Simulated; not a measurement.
C₄H₆O₄ (`COC(=O)C(=O)OC`) at its PBE0-D4/def2-TZVP geometry, where that method's forces vanish. Charge 0, multiplicity 1.

```json
{"atom": "C1", "x (Å)": "-1.1341", "y (Å)": "0.1619", "z (Å)": "-2.7429"}
{"atom": "O2", "x (Å)": "-0.1511", "y (Å)": "-0.0574", "z (Å)": "-1.7339"}
{"atom": "C3", "x (Å)": "-0.5728", "y (Å)": "0.1318", "z (Å)": "-0.4945"}
{"atom": "O4", "x (Å)": "-1.6774", "y (Å)": "0.4608", "z (Å)": "-0.1724"}
{"atom": "C5", "x (Å)": "0.5719", "y (Å)": "-0.1347", "z (Å)": "0.4946"}
{"atom": "O6", "x (Å)": "1.6752", "y (Å)": "-0.4685", "z (Å)": "0.1729"}
{"atom": "O7", "x (Å)": "0.1518", "y (Å)": "0.0597", "z (Å)": "1.7338"}
{"atom": "C8", "x (Å)": "1.1347", "y (Å)": "-0.1598", "z (Å)": "2.7428"}
{"atom": "H9", "x (Å)": "-0.6346", "y (Å)": "-0.0325", "z (Å)": "-3.6884"}
{"atom": "H10", "x (Å)": "-1.4971", "y (Å)": "1.1898", "z (Å)": "-2.7028"}
{"atom": "H11", "x (Å)": "-1.9773", "y (Å)": "-0.5163", "z (Å)": "-2.6058"}
{"atom": "H12", "x (Å)": "1.9793", "y (Å)": "0.5164", "z (Å)": "2.6041"}
{"atom": "H13", "x (Å)": "1.4955", "y (Å)": "-1.1885", "z (Å)": "2.7044"}
{"atom": "H14", "x (Å)": "0.6360", "y (Å)": "0.0374", "z (Å)": "3.6881"}
```

Problem. For each bond, give half the difference of the two atoms' forces along it (eV/Å; positive pushes the atoms apart) under PBE-D4, r2SCAN-D4, B3LYP-D4, ωB97M-V in def2-TZVPP. (Best estimate.)

Solution. The program gave:
| bond | length (Å) | PBE-D4 | r2SCAN-D4 | B3LYP-D4 | ωB97M-V |
| --- | --- | --- | --- | --- | --- |
| C1–O2 | 1.426 | 0.21 | 0.28 | 0.25 | 0.23 |
| C1–H9 | 1.087 | 0.06 | -0.08 | -0.13 | -0.09 |
| C1–H10 | 1.091 | 0.08 | -0.07 | -0.08 | -0.10 |
| C1–H11 | 1.091 | 0.08 | -0.07 | -0.08 | -0.10 |
| O2–C3 | 1.323 | 0.43 | 0.26 | 0.15 | 0.07 |
| C3–O4 | 1.197 | 0.95 | 0.34 | 0.22 | 0.01 |
| C3–C5 | 1.536 | -0.74 | -0.35 | -0.25 | 0.01 |
| C5–O6 | 1.197 | 0.95 | 0.34 | 0.22 | 0.01 |
| C5–O7 | 1.323 | 0.43 | 0.26 | 0.15 | 0.07 |
| O7–C8 | 1.426 | 0.21 | 0.28 | 0.25 | 0.23 |
| C8–H12 | 1.091 | 0.08 | -0.07 | -0.08 | -0.10 |
| C8–H13 | 1.091 | 0.08 | -0.07 | -0.08 | -0.10 |
| C8–H14 | 1.087 | 0.06 | -0.08 | -0.13 | -0.09 |

B3LYP here is the variant with VWN-RPA as its local correlation; programs differ in this.

Wall-clock times of runs on this molecule (14 atoms): PBE-D4/def2-TZVPP single point, 2.9 s; r2SCAN-D4/def2-TZVPP single point, 2.9 s; PBE0-D4/def2-TZVPP single point, 4.2 s; B97M-V/def2-TZVPP single point, 6 s; PBE0-D4/def2-TZVP relaxation, 13 s; PBE0-D4/def2-TZVP vibrational analysis, 2 min. They ran on one NVIDIA H100 GPU, with 2 threads of AMD EPYC 7R13. The hosts and some GPUs were shared, so the times are rough. The program was a development build.
